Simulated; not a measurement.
`C=N[SiH](O)[SiH3]` and `C=N[SiH](C)[SiH3]` differ in one atom or group.

PBE0-D4/def2-TZVP geometries, multiplicity 1. Each molecule was computed in one conformer, which needn't be the lowest.

```
                               property  `C=N[SiH](O)[SiH3]`
  LUMO energy (ωB97M-V/def2-TZVPP) / eV                 1.13
  HOMO energy (ωB97M-V/def2-TZVPP) / eV                -9.51
    HOMO–LUMO gap (PBE/def2-TZVPP) / eV                 3.67
HOMO–LUMO gap (ωB97M-V/def2-TZVPP) / eV                10.64
   HOMO–LUMO gap (PBE0/def2-TZVPP) / eV                 6.16
    HOMO energy (B3LYP/def2-TZVPP) / eV                -6.97
```

Task: What does the change do to each property? (An estimate is asked.)

Result: Computed: 
```csv
property,`C=N[SiH](C)[SiH3]`,shift
LUMO energy (ωB97M-V/def2-TZVPP) / eV,1.19,0.06
HOMO energy (ωB97M-V/def2-TZVPP) / eV,-9.41,0.10
HOMO–LUMO gap (PBE/def2-TZVPP) / eV,3.63,-0.04
HOMO–LUMO gap (ωB97M-V/def2-TZVPP) / eV,10.60,-0.04
HOMO–LUMO gap (PBE0/def2-TZVPP) / eV,6.11,-0.05
HOMO energy (B3LYP/def2-TZVPP) / eV,-6.85,0.12
```

Positive LUMOs are unbound, so they and the gaps depend on the basis.

B3LYP here is the variant with VWN-RPA as its local correlation; programs differ in this.

Wall times of runs on species here (12 to 14 atoms): PBE0-D4/def2-TZVPP single point (2 runs), 2.9 to 7 s each; B97M-V/def2-TZVPP single point, 7.5 s; PBE0-D4/def2-TZVP relaxation (2 runs), 34 to 65 s each; PBE0-D4/def2-TZVP vibrational analysis, 2.4 min. They ran on 4 threads of Arm Neoverse N1 or Intel Xeon at 2.8 GHz. The hosts were shared, and the program was a development build.
